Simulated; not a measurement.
Reaction (ligand exchange at the Sn–O bond): `CC[O][Sn]([CH3])([Cl])[Cl]` + H₂S → `[CH3][Sn]([SH])([Cl])[Cl]` + `CCO`

Gas-phase electronic energies from the program, PBE0-D4/def2-TZVP geometries. CCSD(T)/CBS adds triple-zeta CCSD(T) − MP2 to the extrapolated MP2 energy (def2 sets, frozen cores). This one scheme is used for every species. DFT in def2-TZVPP. HSE06 is defined as in plane-wave codes. def2 core potentials past Kr. For Sn outer-core shells are correlated without core-valence functions, which leaves a few kJ/mol of doubt a bond. Each species was taken in one conformer, which may not be the lowest.

`CC[O][Sn]([CH3])([Cl])[Cl]`:

Cartesian coordinates in Å:
```
C 0.296 2.025 1.298
C 0.759 1.627 -0.085
O 0.902 0.226 -0.242
Sn -0.596 -1.008 -0.206
C -0.096 -2.779 -1.239
Cl -1.173 -1.468 1.996
Cl -2.408 0.120 -1.124
H 0.280 3.114 1.392
H -0.716 1.660 1.500
H 0.963 1.619 2.061
H 1.749 2.049 -0.287
H 0.074 2.030 -0.841
H 0.846 -3.153 -0.841
H -0.886 -3.511 -1.084
H 0.007 -2.549 -2.298
```

H₂S:

Cartesian coordinates in Å:
```
S 0.535 0.282 -0.134
H 0.203 -0.759 0.643
H -0.738 0.478 -0.509
```

`[CH3][Sn]([SH])([Cl])[Cl]`:

Z-matrix (Å, degrees):
```
C
Sn 1 2.116
H 1 1.089 2 109.0
H 1 1.089 2 109.0 3 -120.5
H 1 1.089 2 108.2 3 119.8
S 2 2.379 1 113.7 3 60.5
Cl 2 2.323 1 110.4 3 -176.9
Cl 2 2.323 1 110.4 3 -62.1
H 6 1.344 2 92.4 1 -179.7
```

`CCO`:

```xyz
9

C    -0.795   -0.446    0.046
C     0.287    0.610    0.001
O     1.565    0.101    0.327
H    -1.775   -0.008   -0.161
H    -0.829   -0.921    1.029
H    -0.617   -1.225   -0.703
H     0.087    1.389    0.741
H     0.301    1.097   -0.984
H     1.777   -0.598   -0.296
```

(1) Is it downhill or uphill in electronic energy at CCSD(T)/CBS, and by how much? (Best estimate.)

(2) What do these levels give: r2SCANh-D4, HSE06-D4, revPBE, RPA@PBE/def2-TZVPP, MP2/def2-SVP, SCS-MP2/def2-TZVPP? (Best estimate.)

Largest T1 diagnostic among the species: 0.012.

Answers

(1) The program gave: Downhill: ΔE = -6.9 kcal/mol.

(2) Computed: r2SCANh-D4 -8.5, HSE06-D4 -10.0, revPBE -10.8, RPA@PBE/def2-TZVPP -5.5, MP2/def2-SVP -5.8, SCS-MP2/def2-TZVPP -6.8 kcal/mol.

From BLYP to BHLYP (50 % exact exchange), in def2-TZVPP and without D4, ΔE moves by −0.7 kcal/mol. Leaving LDA and LC-ωPBE aside and taking each functional with its dispersion term where it has one, the values, not all of them listed here, spread over 3.5 kcal/mol, from HSE06-D4 to BLYP-D4. LDA lies +1.3 kcal/mol from PBE without D4.

Wall times of runs on species here (3 to 15 atoms): BLYP-D4/def2-TZVPP single point (4 runs), 0.2 to 3 s each on 2 to 4 threads, plus one NVIDIA H100 GPU for one of the runs; PBE0-D4/def2-TZVPP single point (4 runs), 0.25 to 2.2 s each on 2 to 4 threads, plus one NVIDIA H100 GPU for one of the runs; CCSD(T)/def2-TZVPP single point (4 runs), 0.3 to 94 s each on 2 to 4 threads, plus one NVIDIA H100 GPU for one of the runs; PBE0-D4/def2-TZVP vibrational analysis (4 runs), 2.9 s to 2.4 min each on 2 to 4 threads, plus one NVIDIA H100 GPU for one of the runs. The processor was AMD EPYC 9R45 (where recorded). Some hosts and some GPUs were shared, and the program was a development build.
